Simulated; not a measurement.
Q: The mean radii <r> (bohr) of the occupied orbitals of an atom or ion are listed with their occupations. Calculated with a radial shooting solver on a logarithmic mesh with Libxc functionals: scalar-relativistic Kohn-Sham, LB94 model potential, spin-polarised, spherical densities, finite nucleus; Fermi nuclear charge, rms radius of each element as measured or else 0.836 A^(1/3) + 0.57 fm.

| orbital | occ. | <r> |
|---|---|---|
| 1s up | 1 | 0.01198 |
| 1s down | 1 | 0.01198 |
| 2s up | 1 | 0.05024 |
| 2s down | 1 | 0.05024 |
| 2p up | 3 | 0.04803 |
| 2p down | 3 | 0.04803 |
| 3s up | 1 | 0.1300 |
| 3s down | 1 | 0.1299 |
| 3p up | 3 | 0.1361 |
| 3p down | 3 | 0.1361 |
| 3d up | 5 | 0.1244 |
| 3d down | 5 | 0.1244 |
| 4s up | 1 | 0.2792 |
| 4s down | 1 | 0.2793 |
| 4p up | 3 | 0.3043 |
| 4p down | 3 | 0.3045 |
| 4d up | 5 | 0.3141 |
| 4d down | 5 | 0.3143 |
| 4f up | 7 | 0.3030 |
| 4f down | 7 | 0.3032 |
| 5s up | 1 | 0.5612 |
| 5s down | 1 | 0.5604 |
| 5p up | 3 | 0.6338 |
| 5p down | 3 | 0.6327 |
| 5d up | 5 | 0.7171 |
| 5d down | 5 | 0.7155 |
| 6s up | 1 | 1.091 |
| 6s down | 1 | 1.090 |
| 5f up | 5 | 0.8611 |
| 6p up | 1 | 1.241 |

Name the element and its charge. Open shells, if any, are filled with parallel spins first.

A: Z = 100, fermium, charge +14: Fm14+ in [Hg] 5f5 6p1. The 1s radius gives Z: for a bare nucleus <r> = (2 gamma + 1)/(2Z) with gamma = sqrt(1 - (Z/c)^2), 0.01184 bohr for Z = 100, and screening makes it slightly larger (0.01198 here). The occupations add up to 86, and the charge is Z minus that.

Timing: the calculation behind this took 0.38 s on one thread (processor not recorded).
